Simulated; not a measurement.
## C3H10Si: structure from calculated spectroscopic constants

These gas-phase data were calculated for one isomer of C3H10Si at PBE0-D3(BJ)/pcseg-1 (harmonic, unscaled wavenumbers; equilibrium rotational constants with average atomic masses):

* rotational constants: 8.775, 3.414, 2.804 GHz
* all wavenumbers above 1500 cm⁻¹: 3166, 3163, 3143, 3136, 3104, 3063, 3055, 3052, 2224, 2217

Candidates:

(1) `CCC[SiH3]`, a singlet
(2) `C[SiH](C)C`, a singlet
(3) `CC[SiH2]C`, a singlet

Assign the data to one candidate and say why.

Candidate (3). 2 modes lie between 2000 and 2380 cm⁻¹, one for each Si–H bond, while (1) has 3, (2) has 1.

The same quantities for all candidates:

|  | rotational constants (GHz) | wavenumbers above 1500 cm⁻¹ | E above the lowest, PBE0-D3(BJ)/pcseg-1 (kcal/mol) |
| --- | --- | --- | --- |
| (1) | 20.22, 2.236, 2.144 | 3147, 3143, 3108, 3085, 3053, 3052, 3044, 2242, 2237, 2235 | 20.4 |
| (2) | 5.294, 5.294, 3.131 | 3161, 3161, 3161, 3157, 3155, 3155, 3058, 3058, 3058, 2207 | 0.0 |
| (3) | 8.775, 3.414, 2.804 | 3166, 3163, 3143, 3136, 3104, 3063, 3055, 3052, 2224, 2217 | 11.8 |

Harmonic stretches to hydrogen usually lie a few per cent above observed fundamentals. Each candidate is one conformer. Programs: an electronic-structure code.

Timing: 6 timed runs behind this (inputs of 14 atoms) took 32 s to 8.3 min of wall time each (median 4 min), on 2 threads of AMD EPYC (Zen 3). Launch command: `dft run input.yaml --threads 2 --pin off --max-ram 4350MiB --events-out events.jsonl --progress --plain --runs-dir runs`. The hosts were shared, and the program was a development build.
